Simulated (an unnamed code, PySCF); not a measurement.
C8H5N5, SMILES C1N=C2N3C(=NC=N2)C=CN=C3C=1.

Geometry optimised at B3LYP-D3(BJ)/def2-SVP.

Vertical ionisation energy (IE) and electron affinity (EA) in eV. Rows of orbital energies are one-electron estimates. Where ΔSCF, EOM or ADC give a negative EA the extra electron is unbound and the value depends on the basis.

```json
[
 {"level": "−ε(HOMO), −ε(LUMO), HF/def2-SVP (PySCF)", "IE": "8.05", "EA": "-0.97"},
 {"level": "−ε(HOMO), −ε(LUMO), PBE/def2-SVP (PySCF)", "IE": "5.42", "EA": "3.38"},
 {"level": "ΔSCF, PBE/def2-SVPD (unnamed code), final states of multiplicity 2 and 2", "IE": "…", "EA": "…"}
]
```

Problem. Fill in the missing entries. (The exact figures need the calculation; the answer reports its results.)

Solution. 
- ΔSCF, PBE/def2-SVPD (unnamed code), final states of multiplicity 2 and 2, IE: 7.93
- ΔSCF, PBE/def2-SVPD (unnamed code), final states of multiplicity 2 and 2, EA: 1.15

Problem. What vertical singlet–triplet gap does ΔSCF give with PBE/def2-SVPD (unnamed code)? (Estimate from the structure and the level; the computed values follow.)

Solution. 2.00 eV (triplet above singlet where positive).
